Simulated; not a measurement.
A set of 12 reactions (group exchange), with CCSD(T)/CBS values in kJ/mol:

| reaction | ΔE |
| --- | --- |
| `[CH3][GeH]1[CH2][AlH]1` + SiH₄ → `[SiH3][GeH]1[CH2][AlH]1` + CH₄ | -52.4 |
| `[OH][SnH]([F])[O][SiH3]` + `CCl` → `[OH][SnH]([F])[CH2]Cl` + `O[SiH3]` | 68.9 |
| `O[CH](F)[SnH3]` + CH₄ → `C[CH](O)[SnH3]` + H–F | -22.7 |
| `C[C](=O)[GeH3]` + `BOC=C` → `BO[C](=C)[GeH3]` + `CC=O` | -6.3 |
| `FC[SiH2][GaH2]` + `C1CO1` → `[GaH2][CH]1CO1` + `FC[SiH3]` | 35.2 |
| `C=C[SiH2]S[SiH3]` + `NCS` → `[SiH3]S[SiH2]S` + `C=CCN` | -71.9 |
| `CB[SiH](C)N` + `[CH3][GaH2]` → `CB[CH2][GaH2]` + `C[SiH2]N` | -64.2 |
| `[SiH3][Se][GaH2]` + `C#C` → `C#[C][GaH2]` + `[SiH3][SeH]` | 80.8 |
| `[SiH3][CH2][ZnH]` + `ClCCl` → `[SiH3]C(Cl)Cl` + `[CH3][ZnH]` | 19.4 |
| `CC[SiH2][GaH2]` + `F[SiH2][AlH2]` → `[AlH2][SiH2][SiH2][GaH2]` + `CCF` | 155.8 |
| `F[SiH2]O[SiH](Cl)Cl` + `C#C` → `C#C[SiH](Cl)Cl` + `O[SiH2]F` | 87.5 |
| `[CH3][AlH][SiH2][GaH2]` + `[SbH3]` → `[CH3][AlH][SiH2][SbH2]` + `[GaH3]` | -25.7 |

Isolated molecules relaxed with PBE0-D4/def2-TZVP; ΔE leaves out vibrations. CCSD(T)/CBS adds triple-zeta CCSD(T) − MP2 to the extrapolated MP2 energy (def2 sets, frozen cores). This one scheme is used for every species. DFT in def2-TZVPP. B3LYP here is the variant with VWN-RPA as its local correlation; programs differ in this. def2 core potentials past Kr. For Ga, Ge, Sb, Se, Sn outer-core shells are correlated without core-valence functions, which leaves a few kJ/mol of doubt a bond. Scalar relativity is left out up to krypton. One conformer a species, not always the lowest.

Give the mean, mean absolute and largest difference (level minus CCSD(T)/CBS, kJ/mol) for: PBE0-D4, B3LYP-D4, ωB97X-V, ωB97M-V, B2PLYP, r2SCAN, PBE0, HF/def2-TZVPP, CCSD/def2-TZVPP, HF/def2-QZVPP, SCS-MP2/def2-QZVPP, HF/CBS(def2), MP2/CBS(def2), CCSD/CBS(def2). (Estimate.)

Computed: 
| level | mean | mean absolute | largest |
| --- | --- | --- | --- |
| PBE0-D4 | -0.6 | 7.0 | -22.7 |
| B3LYP-D4 | 2.7 | 4.9 | 21.2 |
| ωB97X-V | 2.6 | 4.6 | 19.0 |
| ωB97M-V | 1.7 | 2.9 | 16.6 |
| B2PLYP | 2.4 | 4.0 | 17.9 |
| r2SCAN | 1.4 | 6.4 | 26.0 |
| PBE0 | 0.0 | 8.0 | -22.5 |
| HF/def2-TZVPP | 8.7 | 10.8 | 24.6 |
| CCSD/def2-TZVPP | 1.8 | 3.1 | 12.2 |
| HF/def2-QZVPP | 9.1 | 11.5 | 23.5 |
| SCS-MP2/def2-QZVPP | 0.4 | 3.6 | 12.1 |
| HF/CBS(def2) | 9.2 | 11.6 | 23.7 |
| MP2/CBS(def2) | -2.4 | 5.1 | 12.8 |
| CCSD/CBS(def2) | 1.4 | 1.7 | 4.5 |

The largest T1 diagnostic in the set is 0.014, for `[AlH2][SiH2][SiH2][GaH2]` (customary mark 0.02).

CCSD(T)/CBS is a level of theory with its own doubt, and the functionals carry their triple-zeta basis error, so these figures describe this set and don't rank the functionals.

Wall times of runs on species here (2 to 15 atoms): PBE0-D4/def2-TZVPP single point (46 runs), 0.15 to 8 s each; wB97X-V/def2-TZVPP single point (46 runs), 0.4 to 18 s each; wB97M-V/def2-TZVPP single point (46 runs), 0.55 to 27 s each; CCSD(T)/def2-QZVPP single point (8 runs), 0.75 to 29 s each; MP2/def2-QZVPP single point (35 runs), 4.2 to 42 s each; PBE0-D4/def2-TZVP vibrational analysis (39 runs), 1.2 s to 4.8 min each. They ran on 2 to 4 threads of various AMD EPYC, Arm Neoverse and Intel Xeon processors (where recorded). Some hosts were shared, and the program was a development build.
